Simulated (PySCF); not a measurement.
Start geometry of `Brc1ccsc1` (3-bromothiophene) from MMFF94s (Å):
```
atom  x, y, z in Å
Br1    2.394   -1.343   -0.394
C2     0.847   -0.304   -0.110
C3    -0.451   -0.873   -0.119
C4    -1.418    0.082    0.111
S5    -0.746    1.644    0.333
C6     0.847    1.049    0.122
H7    -0.676   -1.919   -0.283
H8    -2.490   -0.058    0.160
H9     1.692    1.721    0.180
```

Problem. What comes out of this run: PBE0-D3(BJ)/def2-SVP geometry optimisation, gas phase in PySCF?

Solution. 
```
atom  x, y, z in Å
Br1    1.608   -0.317    2.221
C2     0.610   -0.009    0.664
C3    -0.624   -0.667    0.392
C4    -1.151   -0.267   -0.806
S5    -0.157    0.893   -1.591
C6     0.992    0.869   -0.317
H7    -1.085   -1.396    1.058
H8    -2.078   -0.597   -1.272
H9     1.884    1.491   -0.349
```

The energy falls by 0.013 eV over 6 energy and gradient evaluations, the largest force component goes from 0.0128 to 2.9e-04 Eh/bohr, and the atoms move by 0.015 Å rms after alignment. Among the bonds, Br1–C2 and C3–C4 change most and about equally (-0.011 to -0.010 Å). Bonds longer at the end by more than 0.005 Å: 4 of 9; shorter: 2. Rotational constants go from 7166, 924.2, 818.6 to 7102, 932.7, 824.4 MHz. The orientation of the end geometry is arbitrary; only internal coordinates are fixed.

The run used 121 basis functions and 46 SCF cycles in all.

Stationary, but not proved a minimum.

Time and hardware: the PBE0-D3(BJ)/def2-SVP geometry optimisation behind this (9 atoms in its input) took 56 s (wall time) on one thread (processor not recorded).
